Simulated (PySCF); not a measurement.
Constitutional and geometric isomers with formula C3H6S. Isolated molecules, 0 K electronic values unless said otherwise. One relaxed conformer stands for each flexible species; it need not be the lowest. Strings in code marks are SMILES.

Computed with PySCF 2.14.0 with ωB97X-D3(BJ)/def2-TZVP // PBE0-D3(BJ)/def2-TZVP. All candidates: neutral, multiplicity 1. Excitations are Tamm–Dancoff values on a coarser integration grid. The basis has no diffuse functions, so Rydberg states are missing or too high.

```json
{
 "brightest of the four lowest singlets (TDA)": "6.56 eV",
 "HOMO–LUMO gap": "10.97 eV",
 "HOMO": "-8.60 eV"
}
```

Problem. Identify which member has these values.
A. `C1CSC1`
B. `C/C=C\S` (C–C–S–H torsion 0°)
C. `C=C(C)S` (C–C–S–H torsion 0°)
D. `CCC=S` (C–C–C–S torsion 120°)

Solution. B, `C/C=C\S` (C–C–S–H torsion 0°). The others give `CCC=S` (C–C–C–S torsion 120°): 6.46 eV, 8.95 eV, -8.86 eV; `C=C(C)S` (C–C–S–H torsion 0°): 6.53 eV, 11.10 eV, -8.77 eV; `C1CSC1`: 7.33 eV, 11.03 eV, -8.71 eV
